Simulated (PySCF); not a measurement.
**Reading a saddle point**

A first-order saddle point of CH6AlFS, singlet, PBE0-D4/def2-TZVP, with one imaginary mode of 917i cm⁻¹:

Al1  (-0.065, -0.407, 0.353)
H2  (-1.390, -1.045, -0.499)
C3  (1.509, -0.048, -0.714)
F4  (-0.042, -1.059, 1.877)
H5  (-1.783, 0.049, -0.238)
S6  (-1.587, 1.458, 0.439)
H7  (1.246, 0.424, -1.664)
H8  (2.054, -0.969, -0.940)
H9  (2.193, 0.620, -0.184)
H10  (-2.133, 0.977, 1.570)
(Å)

PySCF 2.14 with density fitting (its default auxiliary sets; JK sets also for MP2 and CCSD(T)); basis: def2-TZVPP and def2-QZVPP; cores frozen in the correlated methods. Extrapolation: Hartree–Fock as exp(−7.88 √X), correlation as X^−2.97.

Which contacts change along the imaginary mode, and what lies on either side? (Judge from chemistry; the calculation decides.)

By the calculation: The step is CH₄AlF ([CH3][AlH][F]) + H₂S → CH₄AlFS ([CH3][Al]([F])[SH]) + H₂, with the molecules in contact on both sides. Shortening one way: Al1–S6, H2–H5; lengthening the same way: Al1–H2, H5–S6.
```
  pair  one side (Å)  saddle (Å)  other side (Å)
Al1–S6          2.56        2.41            2.18
 H2–H5          3.26        1.19            0.75
Al1–H2          1.59        1.70            2.46
 H5–S6          1.34        1.58            3.16
```

Which side is lower, and how far does the saddle lie above each? (Judge from chemistry; the value comes from the calculation.)

Computed: The side with Al1–S6, H2–H5 short is lower by 0.581 eV; the saddle lies 1.249 eV above it and 0.667 eV above the other (CCSD(T) at an estimated basis limit (MP2 extrapolated from triple and quadruple zeta, plus CCSD(T) − MP2 in triple zeta); electronic energies).

The T1 diagnostic stays at or below 0.012.

Exchanges of this kind with a chalcogen hydride build sulfide and selenide films.

Labels in which every atom is bracketed show which atoms are joined, not bond orders.

For scale, one of the runs: CCSD(T)/def2-TZVPP, 230 basis functions, launched by `OMP_NUM_THREADS=4 python run.py`. The run took 17 min on 4 CPU threads of an Intel Xeon (shared host), with 3.9 GiB of host memory at its peak.
